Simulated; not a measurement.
All-electron atom: Rn IV in [Hg] 6p3. All-electron calculation, non-relativistic Kohn-Sham, r2SCAN, spin-polarised, spherical densities, point nucleus; open shells are filled with parallel spins first (spin-orbit coupling, left out, can overturn this in heavy ions); meta-GGA in the generalised Kohn-Sham scheme; relativity is left out, which matters for an element this heavy. Program: a radial shooting solver on a logarithmic mesh with Libxc functionals.

Normalised radial functions P(r) = r R(r), r in bohr:

r           5p up  6p down
0.002581   0.0089   0.0035
0.00347    0.0154   0.0061
0.004703   0.0269   0.0107
0.006323   0.0452   0.0179
0.008502   0.0743   0.0294
0.01143    0.1177   0.0467
0.01549    0.1795   0.0712
0.02083    0.2523   0.1000
0.028      0.3196   0.1266
0.03765    0.3426   0.1356
0.05102    0.2602   0.1026
0.0686     0.0354   0.0131
0.09223   -0.2804  -0.1120
0.124     -0.4826  -0.1906
0.168     -0.2958  -0.1127
0.2259     0.2656   0.1119
0.3038     0.6966   0.2725
0.4084     0.4099   0.1310
0.5491    -0.4839  -0.2347
0.7442    -1.1966  -0.4188
1         -1.1330  -0.1258
1.345     -0.6171   0.4220
1.808     -0.2012   0.7790
2.451     -0.0357   0.7125
3.295     -0.0032   0.3810
4.43      -0.0001   0.1137
5.957     0.0000   0.0177

5p up: eigenvalue -153.39 eV, 3 radial nodes at r = 0.0711, 0.199, 0.473 bohr, <r> = 0.909 bohr, 90 % of the charge inside 1.30 bohr. 6p down (empty): eigenvalue -31.850 eV, 4 radial nodes at r = 0.0709, 0.197, 0.457, 1.07 bohr, <r> = 2.20 bohr, 90 % of the charge inside 3.12 bohr.

The calculation behind this needed 0.21 s of wall time on one thread (processor not recorded).
